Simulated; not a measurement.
The numbers below are computed, except where a source is named.
Correlation energies from several functionals, in hartree. Species: Hg2+ [Xe] 4f14 5d10; Au+ [Xe] 4f14 5d10; U64+ [Ar] 3d10. Code: a radial shooting solver on a logarithmic mesh with Libxc functionals. Model: non-relativistic Kohn-Sham, exchange-only B88, spin-polarised, spherical densities, point nucleus. Every spin shell is full or empty, so the densities are truly spherical. Functionals are evaluated on that one density, not self-consistently.

functional     Hg2+      Au+     U64+
PW92        -8.2411  -8.1711  -3.8173
VWN5        -8.2749  -8.2046  -3.8281
Wigner      -4.2431  -4.2338  -1.5648
Chachiyo    -8.1517  -8.0812  -3.7998
PBE         -4.8550  -4.8127  -1.6837
PBEsol      -5.4289  -5.3844  -1.9427
LYP         -4.2857  -4.2617  -1.5841
PW91        -5.2077  -5.1617  -1.9459
OP (B88)    -4.2126  -4.1826  -1.6006
TPSS        -4.8526  -4.8103  -1.6876
revTPSS     -4.8912  -4.8501  -1.6977
SCAN        -4.8756  -4.8452  -1.6757
Tao-Mo      -4.7474  -4.7051  -1.6270

Time and hardware: 3 timed runs behind this took 0.09 to 0.2 s of wall time each, on one thread (processor not recorded).
